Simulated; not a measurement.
All-electron atom: Tm LVI in [Ne] 3s2 3p2 (the NIST ground configuration). All-electron calculation, Dirac Kohn-Sham, RPBE, spin-unpolarised, spherical densities, point nucleus; open shells fill j = l - 1/2 first. Program: a radial shooting solver on a logarithmic mesh with Libxc functionals.

Normalised radial functions P(r) = r R(r) (large component), r in bohr:

| r | 1s1/2 |
|---|---|
| 0.001005 | 1.5142 |
| 0.001247 | 1.7946 |
| 0.001547 | 2.1183 |
| 0.001921 | 2.4880 |
| 0.002384 | 2.9043 |
| 0.002958 | 3.3642 |
| 0.003672 | 3.8600 |
| 0.004557 | 4.3770 |
| 0.005656 | 4.8910 |
| 0.007019 | 5.3672 |
| 0.008711 | 5.7587 |
| 0.01081 | 6.0088 |
| 0.01342 | 6.0570 |
| 0.01665 | 5.8497 |
| 0.02067 | 5.3579 |
| 0.02565 | 4.5958 |
| 0.03184 | 3.6346 |
| 0.03951 | 2.5997 |
| 0.04904 | 1.6420 |
| 0.06086 | 0.8892 |
| 0.07554 | 0.3980 |
| 0.09375 | 0.1407 |
| 0.1164 | 0.0371 |
| 0.1444 | 0.0068 |
| 0.1792 | 0.0008 |
| 0.2224 | 0.0001 |
| 0.2761 | 0.0000 |
| 0.3426 | 0.0000 |
| 0.4252 | 0.0000 |
| 0.5278 | 0.0000 |
| 0.655 | 0.0000 |

1s1/2: eigenvalue -63428 eV, 0 radial nodes, <r> = 0.0200 bohr, 90 % of the charge inside 0.0363 bohr.

Cost: the calculation behind this took 0.05 s (wall time) on one thread (processor not recorded).
